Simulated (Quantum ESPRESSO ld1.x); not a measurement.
Problem. The mean radii <r> (bohr) of the occupied orbitals of an atom or ion are listed with their occupations. All-electron calculation, scalar-relativistic Kohn-Sham, LDA (Slater exchange, Perdew-Wang correlation), spin-polarised, spherical densities, point nucleus. Program: ld1.x of Quantum ESPRESSO 7.5.

| orbital | occ. | <r> |
|---|---|---|
| 1s up | 1 | 0.01456 |
| 1s down | 1 | 0.01456 |
| 2s up | 1 | 0.06119 |
| 2s down | 1 | 0.06119 |
| 2p up | 3 | 0.05641 |
| 2p down | 3 | 0.05641 |
| 3s up | 1 | 0.1579 |
| 3s down | 1 | 0.1579 |
| 3p up | 3 | 0.1612 |
| 3p down | 3 | 0.1612 |
| 3d up | 5 | 0.1463 |
| 3d down | 5 | 0.1463 |
| 4s up | 1 | 0.3440 |
| 4s down | 1 | 0.3440 |
| 4p up | 3 | 0.3690 |
| 4p down | 3 | 0.3690 |
| 4d up | 5 | 0.3845 |
| 4d down | 5 | 0.3845 |
| 4f up | 7 | 0.3877 |
| 4f down | 7 | 0.3877 |
| 5s up | 1 | 0.7309 |
| 5s down | 1 | 0.7309 |
| 5p up | 3 | 0.8254 |
| 5p down | 3 | 0.8254 |
| 5d up | 5 | 0.9962 |
| 5d down | 5 | 0.9960 |
| 6s up | 1 | 1.668 |
| 6s down | 1 | 1.668 |
| 6p up | 3 | 2.080 |
| 6p down | 3 | 2.073 |
| 7p up | 2 | 6.110 |

Name the element and its charge. Open shells, if any, are filled with parallel spins first.

Solution. Z = 88, radium, charge 0: Ra in [Rn] 7p2. The 1s radius gives Z: for a bare nucleus <r> = (2 gamma + 1)/(2Z) with gamma = sqrt(1 - (Z/c)^2), 0.01439 bohr for Z = 88, and screening makes it slightly larger (0.01456 here). The occupations add up to 88, and the charge is Z minus that.

The calculation behind this took 1.7 s of wall time on one thread (processor not recorded).
